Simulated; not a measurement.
The nickel ion Ni6+, configuration [Ar] 3d4 (the NIST ground configuration).

Method: non-relativistic Kohn-Sham, LDA (Slater exchange, Perdew-Wang correlation), spin-unpolarised, spherical densities, point nucleus; computed with a radial shooting solver on a logarithmic mesh with Libxc functionals.

Energy parts (hartree):
part                       energy
total                 -1494.18460
kinetic                1492.70511
electron-nucleus      -3472.08078
Hartree                 541.62357
exchange-correlation    -56.43251

Orbitals (lengths in bohr, moments of r in powers of bohr):
| orbital | occ. | eigenvalue (hartree) | <r^4> | <r> | <1/r> |
|---|---|---|---|---|---|
| 1s | 2 | -302.3278 | 0.00004164 | 0.05492 | 27.47 |
| 2s | 2 | -39.86573 | 0.009200 | 0.2487 | 5.939 |
| 2p | 6 | -35.41514 | 0.006688 | 0.2168 | 5.904 |
| 3s | 2 | -8.10574 | 0.5518 | 0.7201 | 1.968 |
| 3p | 6 | -6.71670 | 0.6467 | 0.7335 | 1.870 |
| 3d | 4 | -4.37230 | 0.9268 | 0.7537 | 1.653 |

The highest occupied level is 3d at -118.98 eV. The density falls to 0.001 e/bohr^3 at r = 2.14 bohr. Virial ratio -V/T = 2.00099.

The calculation behind this took 0.05 s of wall time on one thread (processor not recorded).
